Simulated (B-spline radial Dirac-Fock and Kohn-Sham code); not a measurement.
## Th: photoemission with 400 eV photons

System: atomic thorium, [Rn] 5f1 6d1 7s2 (an excited configuration).

Model: Dirac-Hartree-Slater photoionisation with all multipoles and Dirac-Fock thresholds. Program: a radial atomic solver. The asymmetry parameter β is from the dipole term alone. Kinetic energies are from the vacuum level. Open shells are spread statistically over j, without multiplet splitting.

The last column is dσ/dΩ = σ/(4π) · [1 + β P₂(cos θ)] at θ = 90° from the polarisation vector of linearly polarised light.

| subshell | electrons | binding (eV) | kinetic (eV) | σ (kb) | β | dσ/dΩ (kb/sr) |
| --- | --- | --- | --- | --- | --- | --- |
| 4f5/2 | 6 | 348.2 | 51.81 | 415 | 1.66 | 5.56 |
| 4f7/2 | 8 | 338.9 | 61.06 | 815 | 1.38 | 20.3 |
| 5s | 2 | 301.9 | 98.14 | 46.7 | 0.97 | 1.91 |
| 5p1/2 | 2 | 239.3 | 160.7 | 39.7 | 0.00 | 3.16 |
| 5p3/2 | 4 | 193.2 | 206.8 | 158 | 0.01 | 12.5 |
| 5d3/2 | 4 | 98.69 | 301.3 | 82.4 | -0.59 | 8.51 |
| 5d5/2 | 6 | 91.89 | 308.1 | 144 | -0.14 | 12.2 |
| 5f5/2 | 0.43 | 3.91 | 396.1 | 10.3 | 0.30 | 0.696 |
| 5f7/2 | 0.57 | 3.46 | 396.5 | 13.7 | 0.36 | 0.895 |
| 6s | 2 | 50.66 | 349.3 | 13.9 | 1.38 | 0.342 |
| 6p1/2 | 2 | 30.97 | 369.0 | 8.30 | 0.14 | 0.613 |
| 6p3/2 | 4 | 23.25 | 376.7 | 30.2 | 0.47 | 1.84 |
| 6d3/2 | 0.4 | 4.56 | 395.4 | 0.779 | -0.27 | 0.0703 |
| 6d5/2 | 0.6 | 4.34 | 395.7 | 1.21 | 0.19 | 0.0870 |
| 7s | 2 | 5.05 | 395.0 | 1.60 | 1.44 | 0.0358 |

Branching ratios of the spin-orbit partners (statistical value in brackets): 4f 1.96 (1.33), 5p 3.98 (2.00), 5d 1.75 (1.50), 5f 1.33 (1.33), 6p 3.63 (2.00), 6d 1.55 (1.50).

Values without a named source are computed, but for edge energies of neutral atoms, which are taken from tables.
